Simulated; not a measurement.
Values are calculated unless marked as measured or tabulated.
Task: These are the eigenvalues of the occupied orbitals of an atom or ion with whole-number occupations (eV). Code: a radial shooting solver on a logarithmic mesh with Libxc functionals. Model: scalar-relativistic Kohn-Sham, r2SCAN, spin-polarised, spherical densities, finite nucleus; meta-GGA in the generalised Kohn-Sham scheme; Fermi nuclear charge, rms radius of each element as measured or else 0.836 A^(1/3) + 0.57 fm.

1s up: -150230.0
1s down: -150229.9
2s up: -29418.87
2s down: -29418.83
2p up: -23442.73
2p down: -23442.64
3s up: -7780.571
3s down: -7779.141
3p up: -6155.209
3p down: -6153.659
3d up: -4962.274
3d down: -4961.062
4s up: -2201.830
4s down: -2201.129
4p up: -1671.751
4p down: -1671.323
4d up: -1214.855
4d down: -1214.285
4f up: -759.9905
4f down: -758.7709
5s up: -614.0203
5s down: -610.1662
5p up: -443.6044
5p down: -438.5913
5d up: -283.7792
5d down: -278.1032
6s up: -185.9073
6s down: -180.9998
6p up: -137.9432
6p down: -134.1212
5f up: -133.6026
5f down: -127.9103

Which element is it, and in what charge state? The configuration may be excited. Open shells, if any, are filled with parallel spins first.

Result: Z = 102, nobelium, charge +8: No8+ in [Hg] 5f9 6p5. The list shows which subshells hold electrons but not how many an open one holds; the 1s level, -5520.9 hartree, gives Z - s = 105.1 by -(Z - s)^2/2, which with screening and relativity narrows Z to a few neighbours, and the depths of the outer levels then fix element, charge and occupations together.

The calculation behind this needed 0.29 s of wall time on one thread (processor not recorded).
